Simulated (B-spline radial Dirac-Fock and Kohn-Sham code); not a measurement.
# Anomalous scattering factors of Cm, 7.877 keV to 76.37 keV

Model: the dispersion relation over Dirac-Hartree-Slater subshell photoionisation cross sections, with the Kissel-Pratt high-energy constant (isolated atom, no bound-bound lines or fine structure). Program: a radial finite-basis atomic code. The forward scattering factor is f₀ + f′ + i f″.

Input file task.json (cfg lists n, l and occupation; rrms is the nuclear radius in fm):

```json
{"items": [{
  "Z": 96,
  "q": 0,
  "cfg": [[1, 0, 2], [2, 0, 2], [2, 1, 6], [3, 0, 2], [3, 1, 6], [3, 2, 10], [4, 0, 2], [4, 1, 6], [4, 2, 10], [4, 3, 14], [5, 0, 2], [5, 1, 6], [5, 2, 10], [5, 3, 7], [6, 0, 2], [6, 1, 6], [6, 2, 1], [7, 0, 2]],
  "A": 247,
  "rrms": 5.8153,
  "do": "dispersion",
  "hv": [673.9, 1000.0, 1253.6, 1269.0, 1403.0, 1486.9, 2000.0, 2270.0, 2809.0, 2984.4, 3021.0, 3101.0, 3481.0, 4000.0, 4510.9, 4836.0, 5414.7, 6000.0, 6260.0, 6403.9, 6776.0, 6930.3, 7877.0, 8047.8, 8700.0, 9251.7, 11470.0, 12000.0, 13020.0, 14390.0, 15000.0, 17479.3, 22162.9, 24209.8, 24610.0, 27330.0, 30000.0, 36310.0, 37800.0, 40000.0, 44540.0, 58230.0, 65300.0, 76370.0],
  "edges": {"K": 128241.0, "L1": 24526.0, "L2": 23651.0, "L3": 18970.0, "M1": 6337.0, "M2": 5937.0, "M3": 4838.0, "M4": 4224.0, "M5": 4009.0, "N1": 1684.0, "N2": 1498.0, "N3": 1207.0, "N4": 916.0, "N5": 862.0, "N6": 484.0, "N7": 470.0, "O1": 383.0, "O2": 313.0, "O3": 229.0, "O4": 124.0, "O5": 110.0}
}]}
```

Command: `python xray2_run.py task.json out`

Edges near this range: L1 24526.0 eV, L2 23651.0 eV, L3 18970.0 eV, M1 6337.0 eV, M2 5937.0 eV.

```tsv
hν (eV)	λ (Å)	f′ (e)	f″ (e)
7877	1.574	-5.186	16.497
8047.8	1.541	-5.016	15.983
8700	1.425	-4.556	14.238
9251.7	1.340	-4.334	12.988
11470	1.081	-4.248	9.367
12000	1.033	-4.339	8.737
13020	0.9523	-4.586	7.700
14390	0.8616	?	?
15000	0.8266	-5.313	6.176
17479.3	0.7093	-7.060	4.858
22162.9	0.5594	-6.158	7.694
24209.8	0.5121	-6.832	9.417
24610	0.5038	-6.767	10.584
27330	0.4537	-3.336	9.040
30000	0.4133	-2.330	7.839
36310	0.3415	-1.433	5.817
37800	0.3280	-1.345	5.459
40000	0.3100	-1.260	4.989
44540	0.2784	-1.187	4.199
58230	0.2129	-1.301	2.713
65300	0.1899	-1.419	2.246
76370	0.1623	-1.620	1.731
```

Question: What are f′ and f″ at 14390 eV?

Answer: f′ = -5.052 and f″ = 6.590 electrons. By the optical theorem f″ corresponds to a photoabsorption cross section 2 rₑ λ f″ = 32000 b.

Values without a named source are computed, but for edge energies of neutral atoms, which are taken from tables.
